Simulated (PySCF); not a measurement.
C$_{3}$H$_{9}$Bi, charge +1, doublet, at a GFN2-xTB geometry (such geometries of metal compounds can be far from the true shape) (a state made from the parent by changing its charge; the spin is typed, not shown lowest) (core potentials on Bi).

PySCF was given this input:
```python
from pyscf import gto, scf, dft

mol = gto.M(
    atom='''
Bi   -0.00411147   -0.00322440    0.25970890
C    -1.13452425   -1.65898461   -0.78325218
H    -0.81926694   -1.63952124   -1.81869232
H    -2.19454387   -1.47210613   -0.69837372
H    -0.88554374   -2.60966664   -0.33571842
C    -0.85991308    1.83641958   -0.73550786
H    -0.98711781    1.58728817   -1.78128736
H    -0.16954009    2.65778581   -0.61504137
H    -1.81355033    2.08156882   -0.29216606
C     2.02979095   -0.14970909   -0.71441939
H     1.89114326    0.11870445   -1.75395450
H     2.39472154   -1.16165233   -0.62186632
H     2.71282825    0.53886878   -0.23966192
''',
    basis='def2-sv(p)',
    ecp={'Bi': 'def2-sv(p)'},
    charge=1,
    spin=1,
    verbose=4,
)

mf = dft.UKS(mol)
mf.xc = 'm062x'
mf.kernel()
```

Problem. What is the computed nuclear repulsion energy (M062X/def2-SV(P) (PySCF))?

Solution. 199.8564 Eh

Problem. Give the <S^2> at the level M062X/def2-SV(P).

Solution. 0.754

Problem. What HOMO energy does M062X/def2-SV(P) give?

Solution. -13.61 eV

Problem. Predict the total energy from M062X/def2-SV(P).

Solution. -333.7192 Eh

Problem. What Mulliken (on the basis functions themselves) charges in atom order does M062X/def2-SV(P) give?

Solution. Bi1 0.86, C2 -0.61, H3 0.21, H4 0.22, H5 0.22, C6 -0.60, H7 0.21, H8 0.22, H9 0.22, C10 -0.61, H11 0.21, H12 0.22, H13 0.22

Problem. Give the number of basis functions at the level M062X/def2-SV(P).

Solution. 86

These values belong to the state on which the SCF converged, which isn't shown to be the lowest.
